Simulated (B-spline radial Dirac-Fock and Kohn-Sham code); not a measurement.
# Compton profile of Mt⁷⁸⁺

System: the Mt⁷⁸⁺ ion, 1s2 2s2 2p6 3s2 3p6 3d10 4s2 4p1 (predicted ground configuration).

These are calculated numbers from a radial atomic solver; the model is the impulse approximation on Dirac-Fock densities. pz is in atomic units of momentum; subshell profiles are per electron, for a selection of subshells; open shells are spread over both j values by their weights.

```csv
pz,J total,J 3p3/2,J 3d5/2,J 4p1/2,J 4p3/2
0,0.7644,0.0294,0.0197,0.0463,0.0512
0.54,0.7628,0.0294,0.0197,0.0463,0.0512
0.75,0.7613,0.0294,0.0197,0.0463,0.0512
1.1,0.7578,0.0294,0.0197,0.0463,0.0512
1.5,0.7522,0.0294,0.0197,0.0462,0.0511
2.1,0.7410,0.0294,0.0197,0.0461,0.0508
2.9,0.7215,0.0294,0.0197,0.0456,0.0500
4,0.6888,0.0292,0.0197,0.0440,0.0474
5.6,0.6361,0.0286,0.0197,0.0392,0.0401
7.9,0.5652,0.0266,0.0196,0.0280,0.0252
11,0.4883,0.0218,0.0190,0.0131,0.0101
15,0.3968,0.0139,0.0171,0.00515,0.00589
22,0.2461,0.00416,0.0112,0.00420,0.00392
30,0.1412,0.00153,0.00529,0.00163,0.000885
42,0.06811,0.00136,0.00137,0.000305,0.000468
59,0.02878,0.000713,0.000204,0.000254,0.000288
```

J(0) = 0.7644. The 4s1/2 subshell gives the largest part, 19 %.

Mean momentum ⟨p⟩ by subshell (a.u.): 1s1/2 163, 2s1/2 57.6, 2p1/2 73.5, 2p3/2 50.8, 3s1/2 27.9, 3p1/2 32.9, 3p3/2 26.4, 3d3/2 31.4, 3d5/2 29.8, 4s1/2 17.1, 4p1/2 19.2, 4p3/2 16.7.
